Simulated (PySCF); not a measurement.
Start geometry of `C[N+](C)(C)COC(F)F` from GFN2-xTB (Å):
```
atom  x, y, z in Å
C1    -1.9886   -0.0595    0.4996
N2    -0.6252   -0.3348    0.0102
C3    -0.4669    0.2232   -1.3474
C4    -0.3876   -1.7914   -0.0276
C5     0.3554    0.2899    0.9510
O6     1.6690    0.0471    0.5059
C7     2.4494    1.1452    0.3089
F8     1.9143    1.9377   -0.6479
F9     2.5061    1.9013    1.4132
H10   -2.1882    1.0107    0.4910
H11   -2.1133   -0.4314    1.5151
H12   -2.7160   -0.5530   -0.1425
H13   -0.5891    1.3054   -1.3344
H14   -1.2135   -0.2068   -2.0116
H15    0.5226   -0.0102   -1.7360
H16   -1.0394   -2.2569   -0.7640
H17   -0.5867   -2.2308    0.9480
H18    0.6503   -1.9851   -0.2921
H19    0.1503    1.3642    1.0221
H20    0.2313   -0.1738    1.9367
H21    3.4567    0.8257    0.0108
```

Question: What comes out of this run: PBE0-D3(BJ)/def2-SVP geometry optimisation, gas phase (PySCF 2.14.0)?

Answer: 
```
atom  x, y, z in Å
C1    -2.6248   -0.6169    0.3604
N2    -1.2124   -0.6733   -0.1096
C3    -1.1091   -0.0734   -1.4717
C4    -0.7430   -2.0904   -0.1506
C5    -0.3707    0.0998    0.8773
O6     0.9546    0.0343    0.4978
C7     1.6065    1.2378    0.3208
F8     1.0418    1.9129   -0.6930
F9     1.4799    1.9871    1.4135
H10   -2.9616    0.4273    0.3705
H11   -2.6895   -1.0424    1.3697
H12   -3.2500   -1.2002   -0.3260
H13   -1.4430    0.9702   -1.4326
H14   -1.7455   -0.6496   -2.1536
H15   -0.0659   -0.1140   -1.8006
H16   -1.3428   -2.6384   -0.8868
H17   -0.8680   -2.5383    0.8431
H18    0.3149   -2.1009   -0.4349
H19   -0.7597    1.1281    0.9095
H20   -0.5140   -0.3856    1.8541
H21    2.6611    1.0194    0.1038
```

The energy falls by 6.9 kJ/mol over 12 energy and gradient evaluations, the largest force component goes from 0.0209 to 2.8e-04 Eh/bohr, and the atoms move by 0.047 Å rms after alignment. The bond that changes most is C5–O6 (sp3 carbon bound to oxygen to ether oxygen), which shortens by 0.028 Å. Bonds longer at the end by more than 0.005 Å: 14 of 20; shorter: 3. Rotational constants go from 3007, 966.4, 921.2 to 2971, 966.4, 920.3 MHz. The orientation of the end geometry is arbitrary; only internal coordinates are fixed.

The run used 186 basis functions and 74 SCF cycles in all. Hardware: an Arm Neoverse N1 with one thread, on a shared host. Cost: 5.6 min of wall time.

No PBE0-D3(BJ)/def2-SVP frequencies stand behind this structure, so it isn't proved a minimum.

One conformer stands for the species.
